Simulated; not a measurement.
Starting geometry of a relaxation: Al(Me)(OiPr), multiplicity 2.

```xyz
16

Al     0.5910     0.0911     1.8599
C     -0.0945     1.4427     3.3177
H     -0.5125     0.9148     4.1375
H     -0.8639     2.1481     2.9109
H      0.7620     2.0023     3.6670
O      0.1058    -0.0735     0.3249
C     -0.3104    -0.2440    -1.0342
C     -0.5491    -1.7740    -1.3230
C      0.7657     0.2765    -1.9796
H     -1.2334     0.2902    -1.2160
H      0.3734    -2.3132    -1.1342
H     -0.8760    -1.9168    -2.3192
H     -1.3070    -2.1583    -0.6528
H      0.9352     1.3646    -1.7416
H      1.7262    -0.2147    -1.8048
H      0.4875     0.1644    -3.0124
```
Charge 0, spin multiplicity 2.

Method: r2SCAN/def2-TZVP, unrestricted.

After 44 energy evaluations the energy has fallen by 9.15 kcal/mol and the intended bonds are there, in a shape that is bent, 114°. The end point (C1): very flat minimum (lowest mode 15 cm⁻¹; its symmetry is not resolved).

Final distances Al1–C2 1.968 Å, Al1–O6 1.700 Å; angles at Al1 114°.

No other multiplicity that converged ends lower. At the end point <S²> = 0.75. Bonds are judged by distance (1.2 times the sum of covalent radii, 1.32 for bridging hydrogen, 1.5 where pieces are held stiffly; atoms across a flat four-ring of two O, N, S or halogen bridges, and doubly bridged s-block atoms, are not joined).
